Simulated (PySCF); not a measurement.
Distorted geometries of Er(NCS)3

Er(NCS)3 (singlet in the valence; each metal's 4f electrons, 11 of them, lie in its core potential, out of spins and levels). PySCF 2.14.0, RKS r2SCAN, Er lcecp-1-SVP with ECP57, N def2-SVP, C def2-SVP, S def2-SVP; non-relativistic Hamiltonian with scalar-relativistic core potentials where named; density fitting; no spin-orbit coupling. Relaxed geometry:

```xyz
10

Er    0.0000    0.0000    0.0000
N     2.1843    0.0000    0.0000
C     3.3976    0.0000    0.0000
S     4.9820    0.0000    0.0000
N    -1.0922    1.8917    0.0000
C    -1.6988    2.9424    0.0000
S    -2.4910    4.3145    0.0000
N    -1.0922   -1.8917    0.0000
C    -1.6988   -2.9424    0.0000
S    -2.4910   -4.3146    0.0000
```

Question: Order these distorted geometries by energy above the relaxed one, lowest first.
A.
```xyz
10

Er   -0.0959   -0.3138   -0.1705
N     1.9866    0.2589   -0.1404
C     3.6240   -0.0504    0.1133
S     4.7505   -0.0234    0.1204
N    -1.0501    1.7809   -0.1353
C    -1.5288    3.1983   -0.0790
S    -2.4455    4.4053    0.0968
N    -1.1552   -1.9716    0.0874
C    -1.6931   -3.0449    0.2467
S    -2.3925   -4.2393   -0.1392
```
B.
```xyz
10

Er   -0.0305   -0.0330   -0.0558
N     1.9491   -0.0300    0.1270
C     3.2481    0.1076   -0.0982
S     5.1489   -0.0914    0.0259
N    -1.0776    1.9115    0.0735
C    -1.7236    2.9748   -0.1073
S    -2.3639    4.4250   -0.0714
N    -1.0933   -1.8727    0.1031
C    -1.6393   -3.1017   -0.1124
S    -2.4179   -4.2903    0.1156
```
C.
```xyz
10

Er   -0.0657   -0.1386    0.0410
N     2.1665    0.0711    0.0463
C     3.5528    0.0427   -0.1001
S     4.9392    0.0323    0.0806
N    -1.0408    1.9136    0.0016
C    -1.8354    2.9587    0.0521
S    -2.3626    4.3873    0.0179
N    -1.0907   -1.9730    0.0007
C    -1.7740   -2.9854   -0.0788
S    -2.4893   -4.3088   -0.0614
```

Answer: C (3.15 eV), B (4.25 eV), A (19.54 eV).

Question: Which forces (eV/Å) act in the one that lies 19.54 eV up?

Answer: 
```
Er    2.58   5.90  -0.54
N     7.47  -2.47   1.56
C   -86.90   0.28  -2.46
S    78.92   1.48   0.91
N    -2.75   9.10   0.23
C     4.04 -12.97  -0.40
S    -1.16   2.58   0.18
N    -0.94  -2.11   2.01
C     4.00   7.64   0.04
S    -5.25  -9.43  -1.53
```
Forces carry noise of the integration grid, about 0.01 to 0.03 eV/Å.

No frequency check is given that shows the relaxed geometry to be a minimum. An lcecp potential fixes the number of 4f electrons, so in runs with it no electron can move into or out of that shell.

Time and hardware: 4 timed runs behind this (inputs of 10 atoms) took 11 s to 2 min of wall time each, on 4 threads of Arm Neoverse V1. The hosts were shared with other jobs.
